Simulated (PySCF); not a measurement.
Screening by computed properties: pick the candidate that meets the target.

All species are isolated and taken at one optimised geometry, non-relativistic unless stated; the electronic structure was computed with PySCF and density fitting.

Dipoles, sizes and rotational constants follow the conformer. The torsions of the flexible species, by atom-mapped SMILES:
- `[CH2:1]=[CH:2]/[CH:3]=[N:4]/[N:5]=[CH:6]\[CH2:7][CH3:8]`: C1–C2–C3–N4 -178°, C3–N4–N5–C6 -102°, N5–C6–C7–C8 130°
- `[CH:1]#[C:2][P@@:3](=[O:4])([OH:5])[CH2:6][C:7]([F:8])([F:9])[F:10]`: C2–P3–C6–C7 172°, P3–C6–C7–F8 43°, H–O5–P3–C2 -139°
- `[CH2:1]=[C:2]1[C@@H:3]([C:4]#[C:5][CH3:6])[C@H:7]1[O:8][SiH2:9][F:10]`: C3–C7–O8–Si9 26°, C7–O8–Si9–F10 162°

Task: Wanted: dipole moment below 1 D (PBE0/pcSseg-1) and HOMO energy above -8 eV (PBE0/pcSseg-1), at GFN2-xTB geometries. Which candidate meets both?
A. `C#C[P@@](=O)(O)CC(F)(F)F`
B. `C1(=CO[SiH2][Si@H]1[SiH3])C`
C. `C=C1[C@@H](C#CC)[C@H]1O[SiH2]F`
D. `C=C/C=N/N=C\CC`

Result: B. Computed values:
```
                       species  dipole moment  HOMO energy
   C1(=CO[SiH2][Si@H]1[SiH3])C         0.71 D     -6.53 eV
                C=C/C=N/N=C\CC         2.08 D     -6.35 eV
C=C1[C@@H](C#CC)[C@H]1O[SiH2]F         3.18 D     -7.19 eV
      C#C[P@@](=O)(O)CC(F)(F)F         4.00 D     -8.79 eV
```

Run times: 4 timed runs behind this (PBE0/pcSseg-1 NMR shielding; inputs of 14 to 19 atoms) needed 41 s to 1.7 min of wall time each, on one thread of various AMD EPYC and Arm Neoverse processors (where recorded). Some hosts were shared with other jobs.
